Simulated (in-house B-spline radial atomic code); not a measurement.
Radial electron density of Po⁷⁺, [Xe] 4f14 5d9. Computed with a B-spline radial code for spherical atoms: Dirac-Kohn-Sham B97-1, spherical fractional occupations, exact exchange averaged over the configuration, Fermi nucleus of rms radius 5.5628 fm.

Columns: r (bohr), 4πr²n(r) (electrons per bohr), bar.

```
0.000442    4.266 #
0.000544    5.855 ##
0.000669    7.981 ##
0.000822     10.8 ###
 0.00101    14.52 ####
 0.00124    19.35 #####
 0.00153    25.71 #######
 0.00188    33.59 #########
 0.00231    43.29 ############
 0.00284    54.89 ###############
 0.00349    68.17 ###################
 0.00429    82.61 #######################
 0.00528    97.24 ###########################
 0.00649    110.3 ###############################
 0.00798      120 #################################
 0.00981    124.5 ###################################
  0.0121    123.1 ##################################
  0.0148    117.5 #################################
  0.0182    111.3 ###############################
  0.0224    110.8 ###############################
  0.0276    120.3 ##################################
  0.0339    138.1 #######################################
  0.0417    154.8 ###########################################
  0.0512    157.8 ############################################
   0.063    144.3 ########################################
  0.0774    128.4 ####################################
  0.0952    129.4 ####################################
   0.117    145.4 #########################################
   0.144    148.1 #########################################
   0.177      121 ##################################
   0.217     91.3 #########################
   0.267    90.21 #########################
   0.329    102.4 #############################
   0.404    91.35 #########################
   0.497    59.85 #################
   0.611    36.48 ##########
   0.751    28.84 ########
   0.923    24.47 #######
    1.14    16.28 #####
     1.4    7.917 ##
    1.72    2.708 #
    2.11   0.6276 
    2.59  0.08822 
    3.19 0.006225 
    3.92 0.0002021
```

On this grid the curve has 4 maxima, near 0.00981, 0.0512, 0.144, 0.329 bohr.

The 5p1/2 radial function P(r) = rR(r), positive near the nucleus, with its small component Q(r) (sign convention: Q ≈ (P' + κP/r)/2c):

```
r (bohr)          P          Q
0.000238   0.003506    0.01056
 0.00036   0.005294    0.01463
0.000544   0.007845    0.02011
0.000822    0.01164    0.02743
 0.00124    0.01746      0.037
 0.00188    0.02685    0.04938
 0.00284    0.04203    0.06434
 0.00429    0.06699    0.08111
 0.00649     0.1076    0.09716
 0.00981     0.1697     0.1069
  0.0148     0.2528     0.1018
  0.0224     0.3342    0.07211
  0.0339     0.3393    0.01675
  0.0512     0.1512   -0.04187
  0.0774    -0.2472   -0.05884
   0.117    -0.4952   -0.01193
   0.177    -0.0377    0.03922
   0.267     0.6828    0.02042
   0.404     0.2457   -0.02289
   0.611     -1.002   -0.01952
   0.923     -1.188  0.0001453
     1.4    -0.4621   0.003041
    2.11   -0.06078  0.0005795
    3.19  -0.001774  2.001e-05
```

Timing: the calculation behind this took 2.7 s (wall time) on one thread (processor not recorded).
